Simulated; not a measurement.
Values are calculated unless marked as measured or tabulated.
Cr7+, configuration [He] 2s2 2p5 3s2 3p5 4f1 (not the ground configuration).

Level of theory: non-relativistic Kohn-Sham, r2SCAN, spin-polarised, spherical densities, point nucleus; open shells are filled with parallel spins first; meta-GGA in the generalised Kohn-Sham scheme (a radial shooting solver on a logarithmic mesh with Libxc functionals).

Energy parts (eV):
part                      energy
total                 -27301.895
kinetic                27284.629
electron-nucleus      -61930.821
Hartree                 8476.214
exchange-correlation   -1131.916

Orbitals (lengths in bohr, moments of r in powers of bohr; r(90%) holds 90 % of the orbital's charge):
| orbital | occ. | eigenvalue (eV) | r(90%) | <r> |
|---|---|---|---|---|
| 1s up | 1 | -6091.866 | 0.114 | 0.06419 |
| 1s down | 1 | -6086.144 | 0.114 | 0.06413 |
| 2s up | 1 | -872.2690 | 0.448 | 0.2900 |
| 2s down | 1 | -864.2825 | 0.449 | 0.2907 |
| 2p up | 3 | -777.3950 | 0.415 | 0.2544 |
| 2p down | 2 | -767.2065 | 0.417 | 0.2554 |
| 3s up | 1 | -225.3052 | 1.18 | 0.8031 |
| 3s down | 1 | -221.6355 | 1.18 | 0.8070 |
| 3p up | 3 | -195.1410 | 1.21 | 0.8094 |
| 3p down | 2 | -191.1605 | 1.22 | 0.8136 |
| 3d up | 0 | -147.2371 | 1.23 | 0.7866 |
| 3d down | 0 | -143.2494 | 1.23 | 0.7885 |
| 4s up | 0 | -88.3665 | 2.53 | 1.788 |
| 4s down | 0 | -82.2766 | 2.57 | 1.801 |
| 4p up | 0 | -78.8023 | 2.67 | 1.878 |
| 4p down | 0 | -72.5667 | 2.75 | 1.915 |
| 4f up | 1 | -51.9730 | 3.04 | 2.055 |
| 5f up | 0 | -31.6351 | 5.36 | 3.707 |

The highest occupied level is 4f up at -51.973 eV. The configuration is held as typed, so some empty levels lie below it. The density falls to 0.001 e/bohr^3 at r = 3.25 bohr. The spin density at the nucleus is -0.821 e/bohr^3 (1s -5.526, 2s 3.629, 3s 1.076), a Fermi contact field of -43 T. The electron density at the nucleus is 9382 e/bohr^3. Summed over all electrons, <r^2> = 10.65 bohr^2, which gives a Langevin (diamagnetic) susceptibility term of -8.43 x 10^-6 cm^3/mol.

Cost: the run behind this took 0.17 s on one thread of Arm Neoverse N1. The host was shared with other jobs, which can slow a run.
